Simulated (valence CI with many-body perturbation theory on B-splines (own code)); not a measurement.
Forbidden lines of Cn98+

Method: configuration interaction combined with many-body perturbation theory (CI+MBPT): four valence electrons over a frozen Dirac-Fock core [Ne], a basis of 11 s, 11 p, 10 d, 8 f, 5 g, 2 h functions for each j, with the one-electron correlation potential Σ1 (screened to all orders), the two-electron term Σ2, the three-electron term Σ3, Breit, model QED; selected single and double excitations, second order for the rest, scaled by the run's own slope (own B-spline code, finite nucleus).

The last digits are not significant, and no measured levels were compared; by estimate large intervals hold to a few tenths of a per cent, small ones and those within an open d or f shell to about a per cent. Among the levels kept, up to 890 cm⁻¹ of a level comes from second order outside the variational space, and about a tenth of that is noise between levels of different J, which matters for small intervals. The start configuration was taken from a lighter ion of the sequence.

Lines 1 to 50 of 65 in falling wavelength, among levels below 10502 eV, chosen from the decays that carry over 1 % of a level's rate. Wavelengths and rates use the calculated energies. Electric multipoles are in the length gauge, E1 and E2 with the static RPA response of the core. Weak lines are less certain than strong ones. Lines between different terms over intervals too small for the method are left out, as are lines whose strength nearly cancels.

Levels are named by their leading jj configuration (3d3/2^4 stands for four electrons in 3d with j = 3/2), which in mixed levels can hold well under half, so a name can repeat and another be missing. Letters in brackets count levels of one name in rising energy.

```
λ vac (Å)                           Upper                       Lower  Type   A (s⁻¹)  Branch %
    22.99      (3s 3p1/2 3p3/2 3d5/2) J=5  (3s 3p1/2 3p3/2 3d3/2) J=4    M1  9.12e+08       1.3
    4.253  (3s 3p1/2 3p3/2 3d5/2) J=4 [a]      (3s 3p1/2^2 3d5/2) J=3    M1  1.10e+11      11.3
    4.215  (3s 3p1/2 3p3/2 3d3/2) J=3 [a]      (3s 3p1/2^2 3d3/2) J=2    M1  5.79e+10       1.1
    4.214      (3s 3p1/2 3p3/2 3d3/2) J=0      (3s 3p1/2^2 3d3/2) J=1    M1  1.14e+11       8.8
    4.209  (3s 3p1/2 3p3/2 3d3/2) J=1 [a]      (3s 3p1/2^2 3d3/2) J=1    M1  1.07e+11       2.4
    4.200      (3s 3p1/2 3p3/2 3d5/2) J=5      (3s 3p1/2^2 3d5/2) J=3    E2  1.89e+10      26.8
    4.184  (3s 3p1/2 3p3/2 3d5/2) J=1 [a]      (3s 3p1/2^2 3d5/2) J=2    M1  1.01e+11       1.7
    4.180  (3s 3p1/2 3p3/2 3d5/2) J=3 [a]      (3s 3p1/2^2 3d5/2) J=3    M1  7.39e+10       1.4
    4.174          (3s^2 3p3/2 3d5/2) J=4      (3s^2 3p1/2 3d5/2) J=3    M1  1.04e+11      45.7
    4.174          (3s^2 3p3/2 3d5/2) J=4      (3s^2 3p1/2 3d5/2) J=3    E2  7.95e+09       3.5
    4.173      (3s 3p1/2 3p3/2 3d3/2) J=4      (3s 3p1/2^2 3d3/2) J=2    E2  2.09e+10       5.9
    4.166          (3s^2 3p3/2 3d5/2) J=4      (3s^2 3p1/2 3d5/2) J=2    E2  1.49e+10       6.5
    4.157          (3s^2 3p1/2 3p3/2) J=1          (3s^2 3p1/2^2) J=0    M1  1.38e+11     100.0
    4.140          (3s^2 3p3/2 3d5/2) J=2      (3s^2 3p1/2 3d5/2) J=2    M1  8.13e+10       3.0
    4.139          (3s^2 3p1/2 3p3/2) J=2          (3s^2 3p1/2^2) J=0    E2  1.95e+10     100.0
    4.131              (3s^2 3p3/2^2) J=2      (3s^2 3p1/2 3p3/2) J=2    M1  1.05e+11      18.5
    4.131              (3s^2 3p3/2^2) J=2      (3s^2 3p1/2 3p3/2) J=2    E2  3.43e+10       6.1
    4.114              (3s^2 3p3/2^2) J=2      (3s^2 3p1/2 3p3/2) J=1    M1  1.05e+11      18.5
    4.114              (3s^2 3p3/2^2) J=2      (3s^2 3p1/2 3p3/2) J=1    E2  1.48e+10       2.6
    4.084              (3s^2 3p3/2^2) J=0      (3s^2 3p1/2 3p3/2) J=2    E2  5.10e+10      11.0
    4.071          (3s^2 3p3/2 3d5/2) J=1      (3s^2 3p1/2 3d5/2) J=2    M1  1.06e+11       2.4
    4.067              (3s^2 3p3/2^2) J=0      (3s^2 3p1/2 3p3/2) J=1    M1  2.15e+11      46.2
    3.781      (3s 3p1/2 3p3/2 3d5/2) J=5      (3s^2 3p1/2 3d5/2) J=3    M2  8.56e+08       1.2
    3.742          (3s 3p1/2^2 3p3/2) J=2          (3s^2 3p1/2^2) J=0    M2  8.73e+08       1.1
    3.364      (3s 3p1/2 3p3/2 3d3/2) J=4      (3s^2 3p1/2 3p3/2) J=2    E2  4.01e+10      11.2
    3.354      (3s 3p1/2 3d3/2 3d5/2) J=5      (3s^2 3p1/2 3d5/2) J=3    E2  4.76e+10       1.5
    3.352          (3s 3p1/2 3d3/2^2) J=3      (3s^2 3p1/2 3d3/2) J=2    E2  6.21e+10       1.9
    3.342          (3s 3p1/2^2 3d3/2) J=2          (3s^2 3p1/2^2) J=0    E2  5.00e+10      26.0
    3.334           (3p1/2^2 3d3/2^2) J=2      (3s 3p1/2^2 3d3/2) J=2    E2  9.55e+10      11.5
    3.330       (3p1/2^2 3d3/2 3d5/2) J=4      (3s 3p1/2^2 3d5/2) J=2    E2  4.66e+10       1.3
    3.327       (3p1/2^2 3d3/2 3d5/2) J=3      (3s 3p1/2^2 3d5/2) J=3    E2  4.16e+10       1.2
    3.321           (3p1/2^2 3d3/2^2) J=2      (3s 3p1/2^2 3d3/2) J=1    E2  4.34e+10       5.2
    3.311       (3p1/2^2 3d3/2 3d5/2) J=2      (3s 3p1/2^2 3d5/2) J=3    E2  5.62e+10       1.6
    3.300       (3p1/2^2 3d3/2 3d5/2) J=1      (3s 3p1/2^2 3d5/2) J=3    E2  6.72e+10       1.8
    3.293           (3p1/2^2 3d3/2^2) J=0      (3s 3p1/2^2 3d3/2) J=2    E2  1.46e+11      20.2
    2.917  (3s 3p1/2 3p3/2 3d5/2) J=3 [a]      (3s^2 3p1/2 3p3/2) J=1    E2  6.25e+10       1.1
    2.913      (3s 3p1/2 3d5/2^2) J=2 [a]      (3s^2 3p1/2 3d5/2) J=2    E2  1.03e+11       1.4
    2.900  (3s 3p1/2 3p3/2 3d5/2) J=1 [a]      (3s^2 3p1/2 3p3/2) J=1    E2  1.33e+11       2.2
    2.898           (3p1/2^2 3d5/2^2) J=4      (3s 3p1/2^2 3d5/2) J=2    E2  9.41e+10       1.5
    2.895  (3s 3p1/2 3d3/2 3d5/2) J=3 [b]      (3s^2 3p1/2 3d3/2) J=2    E2  1.43e+11       1.4
    2.894      (3s 3p1/2 3d5/2^2) J=4 [b]      (3s^2 3p1/2 3d5/2) J=3    E2  2.65e+11       3.9
    2.894       (3p1/2^2 3d3/2 3d5/2) J=3      (3s 3p1/2^2 3d3/2) J=2    E2  8.65e+10       2.5
    2.890  (3s 3p1/2 3d3/2 3d5/2) J=4 [c]      (3s^2 3p1/2 3d3/2) J=2    E2  1.59e+11       1.3
    2.889      (3s 3p1/2 3d5/2^2) J=3 [b]      (3s^2 3p1/2 3d5/2) J=2    E2  2.30e+11       2.4
    2.887          (3s 3p1/2^2 3d5/2) J=2          (3s^2 3p1/2^2) J=0    E2  1.76e+11       5.3
    2.886      (3s 3p1/2 3d5/2^2) J=2 [b]      (3s^2 3p1/2 3d5/2) J=3    E2  2.09e+11       2.4
    2.886  (3s 3p1/2 3d3/2 3d5/2) J=2 [b]      (3s^2 3p1/2 3d3/2) J=2    E2  1.48e+11       1.7
    2.885           (3p1/2^2 3d5/2^2) J=2      (3s 3p1/2^2 3d5/2) J=2    E2  2.23e+11       3.3
    2.885       (3p1/2^2 3d3/2 3d5/2) J=3      (3s 3p1/2^2 3d3/2) J=1    E2  5.54e+10       1.6
    2.882      (3s 3p1/2 3d5/2^2) J=1 [a]      (3s^2 3p1/2 3d5/2) J=2    E2  1.94e+11       2.2
```

The run behind this needed 2.2 min on one thread of Arm Neoverse V2. The host was shared with other jobs.
